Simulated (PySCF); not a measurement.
**$^{29}$Si chemical shifts**

PySCF 2.14.0 with density-fitted response routines calculation with σ from GIAO-PBE0/pcSseg-1 and geometry from GFN2-xTB; a single conformation, relativity neglected, averaged over atoms made equivalent by symmetry, fast rotation or ring inversion, no solvent model.

Shieldings were converted by a linear fit to measured shifts: $^{29}$Si: δ = 279.94 − 0.822σ (rms 8.9 ppm, 72 shifts, 25.8 ppm with the 6 outliers that the fit left out vs TMS, solution or neat liquid). Occasional misses reach two or three times the rms, and more in compound classes unlike the fitted ones.

**Question.** Give the $^{29}$Si shifts of `CC[Si@@H]1CC[Si@@H](C#N)O1`, `C[Si@@H](N[SiH3])C1(F)CC1`, `N[SiH2][C@@H]1[SiH2]CC[C@H]1F`, `O=C1OCOC=C1[SiH2]F`, `C#C[Si@@H]([SiH2]N)[C@H](C)C=O`.

**Answer.** 
| compound | environment | δ (ppm) |
| --- | --- | --- |
| [CH3:1][CH2:2][Si@@H:3]1[CH2:4][CH2:5][Si@@H:6]([C:7]#[N:8])[O:9]1 | Si3: silicon bonded to 2 C, O, H, in a 5-membered ring | 8.0 |
| [CH3:1][CH2:2][Si@@H:3]1[CH2:4][CH2:5][Si@@H:6]([C:7]#[N:8])[O:9]1 | Si6: silicon bonded to 2 C, O, H, in a 5-membered ring | -25.6 |
| [CH3:1][Si@@H:2]([NH:3][SiH3:4])[C:5]1([F:6])[CH2:7][CH2:8]1 | Si2: silicon bonded to 2 C, N, H | -14.3 |
| [CH3:1][Si@@H:2]([NH:3][SiH3:4])[C:5]1([F:6])[CH2:7][CH2:8]1 | Si4: silicon bonded to N, 3 H | -54.7 |
| [NH2:1][SiH2:2][C@@H:3]1[SiH2:4][CH2:5][CH2:6][C@H:7]1[F:8] | Si4: silicon bonded to 2 C, 2 H, in a 5-membered ring | -33.6 |
| [NH2:1][SiH2:2][C@@H:3]1[SiH2:4][CH2:5][CH2:6][C@H:7]1[F:8] | Si2: silicon bonded to C, N, 2 H | -35.2 |
| O=C1OCOC=C1[SiH2]F | silicon bonded to C, F, 2 H | -14.9 |
| [CH:1]#[C:2][Si@@H:3]([SiH2:4][NH2:5])[C@H:6]([CH3:7])[CH:8]=[O:9] | Si3: silicon bonded to 2 C, Si, H | -43.3 |
| [CH:1]#[C:2][Si@@H:3]([SiH2:4][NH2:5])[C@H:6]([CH3:7])[CH:8]=[O:9] | Si4: silicon bonded to N, Si, 2 H | -46.9 |

Time and hardware: 5 timed runs behind this (PBE0/pcSseg-1 NMR shielding; inputs of 14 to 20 atoms) needed 53 s to 2.1 min of wall time each (median 87 s), on one thread of various Arm Neoverse and Intel Xeon processors. The hosts were shared with other jobs, which can slow a run.
